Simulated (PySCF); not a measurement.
Field gradients from PBE0/pcSseg-1 densities (PySCF, non-relativistic) at GFN2-xTB geometries, isolated species, one conformer each; χzz is the principal value of largest magnitude, with Q(14N) = 0.02044 b, Q(35Cl) = −0.0817 b, Q(17O) = −0.0256 b. Where η is near 1, a small change in the tensor can flip the sign of χzz. GFN2-xTB bond lengths can be off by several hundredths of an ångström, more for odd bonds, and the gradients follow them. With a basis this small, the couplings can be 20 % off.

(1) Rank these 14N sites by the size of the quadrupole coupling, smallest first.
A. N7 (pyridine-type nitrogen) in `[CH3:1][O:2][CH2:3][c:4]1[n:5][cH:6][n:7][o:8]1`
B. The N-oxide nitrogen of `[O-][n+]1ccc(F)cc1`
C. The cyano nitrogen of `N#C[Si]1(P)[SiH2][SiH2][SiH2]1`
D. N3 (nitrogen bridging silicon atoms) in `[CH3:1][SiH2:2][NH:3][Si@@H:4]([NH2:5])[SH:6]`
E. The three-coordinate ring nitrogen of `CC#Cc1oc[n+](C)c1F`
F. N5 (ring nitrogen) in `[CH3:1][CH2:2][CH2:3][n+:4]1[n:5][n:6]([CH3:7])[cH:8][c:9]1[SiH3:10]`

(2) Rank these 35Cl sites by the size of the quadrupole coupling, smallest first.
A. The vinyl chlorine of `F[C@@H]1C(Cl)=C[C@H]2C[C@@H]12`
B. The vinyl chlorine of `F/C=C/C1=C(Cl)CC1`
C. The vinyl chlorine of `C/C([SiH3])=C(\Cl)C(=O)F`

(3) These 17O couplings (χzz in MHz, η) are listed in rising order: (-15.34, 0.64); (-12.41, 0.99); (-8.731, 0.15); (-8.366, 0.16). Assign them to: O2 (ether oxygen) in `[CH3:1][O:2][CH2:3][c:4]1[n:5][cH:6][n:7][o:8]1`; the furan-type oxygen of `[H]/N=C\c1ccc(F)o1`; the N-oxide oxygen of `[O-][n+]1ccc(F)cc1`; the ring oxygen of `CC#Cc1oc[n+](C)c1F`.

Answers

(1) B (0.804 MHz), E (1.666 MHz), D (3.410 MHz), F (4.617 MHz), C (5.419 MHz), A (5.944 MHz).

(2) B (70.53 MHz), A (74.48 MHz), C (77.64 MHz).

(3) -15.34 MHz, η 0.64: the N-oxide oxygen of `[O-][n+]1ccc(F)cc1`; -12.41 MHz, η 0.99: O2 (ether oxygen) in `[CH3:1][O:2][CH2:3][c:4]1[n:5][cH:6][n:7][o:8]1`; -8.731 MHz, η 0.15: the furan-type oxygen of `[H]/N=C\c1ccc(F)o1`; -8.366 MHz, η 0.16: the ring oxygen of `CC#Cc1oc[n+](C)c1F`.

All sites together:

```
nucleus                                                                                        site  Vzz (au)     η  χzz (MHz)
    14N                                        the cyano nitrogen of N#C[Si]1(P)[SiH2][SiH2][SiH2]1    -1.128  0.01     -5.419
    14N                                                  the N-oxide nitrogen of [O-][n+]1ccc(F)cc1     0.167  0.62      0.804
    14N  N5 (ring nitrogen) in [CH3:1][CH2:2][CH2:3][n+:4]1[n:5][n:6]([CH3:7])[cH:8][c:9]1[SiH3:10]    -0.961  0.72     -4.617
    14N              N7 (pyridine-type nitrogen) in [CH3:1][O:2][CH2:3][c:4]1[n:5][cH:6][n:7][o:8]1    -1.238  0.94     -5.944
    14N       N3 (nitrogen bridging silicon atoms) in [CH3:1][SiH2:2][NH:3][Si@@H:4]([NH2:5])[SH:6]    -0.710  0.49     -3.410
    14N                                    the three-coordinate ring nitrogen of CC#Cc1oc[n+](C)c1F    -0.347  0.15     -1.666
   35Cl                                        the vinyl chlorine of F[C@@H]1C(Cl)=C[C@H]2C[C@@H]12     3.880  0.09     -74.48
   35Cl                                                     the vinyl chlorine of F/C=C/C1=C(Cl)CC1     3.674  0.11     -70.53
   35Cl                                              the vinyl chlorine of C/C([SiH3])=C(\Cl)C(=O)F     4.044  0.11     -77.64
    17O                        O2 (ether oxygen) in [CH3:1][O:2][CH2:3][c:4]1[n:5][cH:6][n:7][o:8]1     2.063  0.99     -12.41
    17O                                                 the furan-type oxygen of [H]/N=C\c1ccc(F)o1     1.452  0.15     -8.731
    17O                                                    the N-oxide oxygen of [O-][n+]1ccc(F)cc1     2.550  0.64     -15.34
    17O                                                       the ring oxygen of CC#Cc1oc[n+](C)c1F     1.391  0.16     -8.366
```

Time and hardware: 10 timed runs behind this (PBE0/pcSseg-1 NMR shielding; inputs of 12 to 24 atoms) needed 15 s to 1.7 min of wall time each (median 44 s), on one thread of various Arm Neoverse and Intel Xeon processors (where recorded). Some hosts were shared, so the times are rough.
